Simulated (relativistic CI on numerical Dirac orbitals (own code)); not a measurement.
Computed by Dirac-Coulomb-Breit CI, KLI orbitals optimised for each configuration, QED by a radiative potential, unscaled Slater integrals (own radial code, finite nucleus).

The strongest absorption lines from the ground level of an ion, among the configurations computed and to levels below about 509 eV (vacuum wavelength in Å, gf): 25.922 (2.4), 26.059 (1.2), 26.092 (2.8), 26.165 (4.9), 26.237 (2), 26.242 (3.4), 26.574 (7.8), 32.696 (1).

Q: Which ion is it?
A. No58+
B. No62+
C. No60+
D. Bh65+

A: C. No60+ has 42 electrons and the ground level 4s²4p⁶4d⁶ ³F4; the strongest line goes to 4s²4p⁶4d⁵4f ³G°5. The pattern of lines fixes the number of electrons, and along that sequence the line energies rise steadily with the charge (about as its square where n changes within one kind of shell, about linearly where n is kept but much faster in heavy ions where fine structure, which grows about as Z⁴, sets the gap, and irregularly where shells cross), which fixes Z. Configurations outside the model, such as inner-shell arrays, can give stronger lines. At this charge energies of transitions that change n are usually good to better than 1 %, and those within a shell (Δn = 0) to a few per cent.

LS names give the leading component of a level, which can be under half, so a name can repeat, a term be missing and a line seem to break the LS rules.

The calculation behind this needed 1.8 s (wall time) on one thread (processor not recorded).
